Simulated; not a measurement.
`B[CH](C)[ZnH]` + H–F → `C[CH](F)[ZnH]` + BH₃  (substitution at a C–B bond)

Program: an electronic-structure code. Geometries: PBE0-D4/def2-TZVP. ΔE: electronic, gas phase. CBS: MP2 limit from def2 TZ/QZ plus the TZ coupled-cluster correction, frozen cores. This one scheme is used for every species. Functionals use def2-TZVPP. B3LYP here is the variant with VWN-RPA as its local correlation; programs differ in this. Scalar relativity is left out up to krypton.

`B[CH](C)[ZnH]`:

```xyz
11

B     0.517   -1.276   -0.463
C    -0.091   -0.290    0.467
C    -1.356    0.498    0.201
Zn    1.565    0.803   -0.100
H     1.460   -1.940   -0.104
H     0.171   -1.340   -1.614
H     0.161   -0.362    1.533
H    -1.336    1.522    0.590
H    -2.207    0.005    0.683
H    -1.575    0.546   -0.868
H     2.690    1.834   -0.326
```

H–F:

Z-matrix (Å, degrees):
```
F
H 1 0.920
```

`C[CH](F)[ZnH]`:

```xyz
9

C    -1.132   -0.180   -0.047
C     0.282   -0.207    0.483
F     0.328    0.576    1.661
Zn    1.692    0.503   -0.714
H    -1.435    0.822   -0.359
H    -1.215   -0.842   -0.915
H    -1.842   -0.527    0.711
H     0.525   -1.227    0.801
H     2.797    1.083   -1.622
```

BH₃:

Cartesian coordinates in Å:
```
B 0.000 0.000 0.000
H 0.079 1.187 0.094
H -0.075 -0.673 0.983
H -0.005 -0.514 -1.077
```

Task: Is it downhill or uphill in electronic energy at CCSD(T)/CBS, and by how much? (An estimate is asked.)

Result: The calculation gave: Uphill: ΔE = +38.4 kcal/mol.

Task: What do these levels give: PBE-D4, ωB97M-V, B2PLYP, B3LYP, MP2/def2-TZVPP, SCS-MP2/def2-TZVPP? (Best estimate.)

Result: The calculation gave: PBE-D4 37.9, ωB97M-V 35.4, B2PLYP 34.6, B3LYP 31.9, MP2/def2-TZVPP 41.0, SCS-MP2/def2-TZVPP 36.8 kcal/mol.

Largest T1 diagnostic among the species: 0.014.

The D4 term adds +1.8 kcal/mol with B3LYP and +1.0 kcal/mol with PBE0; it sums over pairs of atoms, weighted by their polarisabilities, and B3LYP, whose exchange is more repulsive, gets the larger term. In def2-TZVPP, CCSD(T) changes the Hartree–Fock value by +11.4 kcal/mol (the triples alone add +1.6 kcal/mol) and MP2 by +14.5 kcal/mol.

Wall times of runs on species here (2 to 11 atoms): CCSD(T)/def2-TZVPP single point (2 runs), 0.25 to 0.85 s each on 2 threads; B97M-V/def2-TZVPP single point (2 runs), 0.45 to 1.1 s each on 2 threads; PBE-D4/def2-TZVPP single point (4 runs), 0.2 to 2.8 s each on 2 to 4 threads; PBE0-D4/def2-TZVP vibrational analysis (2 runs), 1.2 to 3.5 s each on 2 threads; wB97M-V/def2-TZVPP single point (4 runs), 0.55 to 13 s each on 2 to 4 threads; PBE0-D4/def2-TZVP relaxation (4 runs), 0.76 to 29 s each on 2 to 4 threads. They ran on AMD EPYC 7R43 or Arm Neoverse V2 (where recorded). Some hosts were shared, so the times are rough. The program was a development build.
